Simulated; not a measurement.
Excited configurations of the lawrencium ion Lr2+: one electron is placed in a higher orbital outside [Rn] 5f14. The ground configuration is [Rn] 5f14 7s1. All-electron calculation, scalar-relativistic Kohn-Sham, r2SCAN, spin-polarised, spherical densities, finite nucleus; open shells are filled with parallel spins first (spin-orbit coupling, left out, can overturn this in heavy ions); meta-GGA in the generalised Kohn-Sham scheme; Fermi nuclear charge, rms radius 5.95 fm (estimated from 0.836 A^(1/3) + 0.57 fm). Program: a radial shooting solver on a logarithmic mesh with Libxc functionals. Excitation = E - E(ground); binding = E(ion) - E, where the ion is the core of charge +3; n* = 3/sqrt(2 binding) in atomic units, and the quantum defect is n - n*.

6d: excitation (eV) 2.887; binding (eV) 18.750; n* 2.556; eigenvalue (eV) -14.566; <r> (bohr) 2.456
6f: excitation (eV) 13.979; binding (eV) 7.658; n* 3.999; eigenvalue (eV) -6.147; <r> (bohr) 5.924
7p: excitation (eV) 6.665; binding (eV) 14.972; n* 2.860; eigenvalue (eV) -12.835; <r> (bohr) 3.972
7d: excitation (eV) 12.398; binding (eV) 9.239; n* 3.641; eigenvalue (eV) -7.733; <r> (bohr) 5.845
7f: excitation (eV) 16.601; binding (eV) 5.036; n* 4.931; eigenvalue (eV) -4.209; <r> (bohr) 10.27

The Delta-SCF ionisation energy is 21.637 eV (NIST Atomic Spectra Database: 21.80 eV, theoretical). Self-interaction in the functional shifts the binding energies and quantum defects, so they are the method's values and not measured ones.

Run times: 7 timed runs behind this needed 0.34 to 0.47 s of wall time each (median 0.34 s), on one thread (processor not recorded).
